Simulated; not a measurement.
```yaml
crystal:
  periodic: [false, false, false]
  atoms:
    - {symbol: C, position_ang: [-3.890779, 1.117694, -1.582259]}
    - {symbol: N, position_ang: [-2.550642, 0.746668, -1.036983]}
    - {symbol: C, position_ang: [-1.603966, 0.399976, -2.159240]}
    - {symbol: C, position_ang: [-2.664658, -0.457536, -0.135348]}
    - {symbol: C, position_ang: [-1.977207, 1.897536, -0.248799]}
    - {symbol: H, position_ang: [-4.299764, 0.267979, -2.159914]}
    - {symbol: H, position_ang: [-4.568237, 1.360420, -0.742835]}
    - {symbol: H, position_ang: [-3.781881, 1.999738, -2.239962]}
    - {symbol: H, position_ang: [-1.413468, 1.312054, -2.753759]}
    - {symbol: H, position_ang: [-0.679738, -0.008035, -1.675416]}
    - {symbol: H, position_ang: [-2.082803, -0.373540, -2.788689]}
    - {symbol: H, position_ang: [-3.249434, -0.174214, 0.758777]}
    - {symbol: H, position_ang: [-3.183911, -1.259259, -0.693431]}
    - {symbol: H, position_ang: [-1.616065, -0.767524, 0.108375]}
    - {symbol: H, position_ang: [-2.681345, 2.132464, 0.571588]}
    - {symbol: H, position_ang: [-1.891703, 2.766419, -0.928400]}
    - {symbol: H, position_ang: [-0.961612, 1.598961, 0.159872]}
    - {symbol: O, position_ang: [0.641594, 1.095667, 0.798008]}
    - {symbol: C, position_ang: [0.964732, -0.079849, 0.468345]}
    - {symbol: O, position_ang: [0.273314, -0.882673, -0.248803]}
    - {symbol: C, position_ang: [2.307297, -0.599088, 0.966005]}
    - {symbol: C, position_ang: [3.130986, 0.216674, 1.765068]}
    - {symbol: C, position_ang: [4.366982, -0.258154, 2.226276]}
    - {symbol: C, position_ang: [4.790989, -1.556382, 1.891818]}
    - {symbol: C, position_ang: [3.973293, -2.375712, 1.094290]}
    - {symbol: C, position_ang: [2.737649, -1.897888, 0.634265]}
    - {symbol: H, position_ang: [2.766572, 1.227092, 2.004348]}
    - {symbol: H, position_ang: [5.007188, 0.384581, 2.851628]}
    - {symbol: H, position_ang: [5.761717, -1.930488, 2.253856]}
    - {symbol: H, position_ang: [4.304314, -3.393533, 0.832429]}
    - {symbol: H, position_ang: [2.070566, -2.510040, 0.008910]}
basis:
  gaussian: {orbitals: aug-cc-pVDZ}
hamiltonian: {xc: {name: HF}}
correlation: {active_space: {window: {electrons: 3, orbitals: 2}}}
scf: {lower_state_search: off}
output: {forces: true}
```

```sh
$ dft run in.yaml --threads 4 --pin off --events-out ev --progress --plain --max-ram 6963MiB
```

Output, abridged:

```
Functional definition: HF
4713 factors; integrals over basis functions are off by at most 5.6e-4 eV
mean field evaluation 1: about -17149.9616 eV, gradient 6.5e1 eV
mean field evaluation 2: about -17150.0012 eV, gradient 6.5e1 eV
mean field evaluation 4: about -17160.9416 eV, gradient 8.1e0 eV
mean field evaluation 8: about -17161.1181 eV, gradient 4.7e-1 eV
mean field -17161.11905257 eV, -630.6594929578 hartree, gradient 4.3e-6 eV, S^2 0.000000; 0 other end points of the search recorded, 0 dependent functions left out
reference -17161.11905257 eV, -630.6594929578 hartree; 53, 53 occupied and 422, 422 virtual orbitals, 4713 factors
Error: 3 electrons in 2 orbitals form no window around the highest filled level of the reference
```

Q: What is wrong with this run?

A: The active space doesn't fit the electrons. The run stopped with an error.

Time and hardware: the run behind this (31 atoms in its input) lasted 49 s of wall time on 4 threads of Arm Neoverse V1. The host was shared, so the time is rough. The program was a development build.
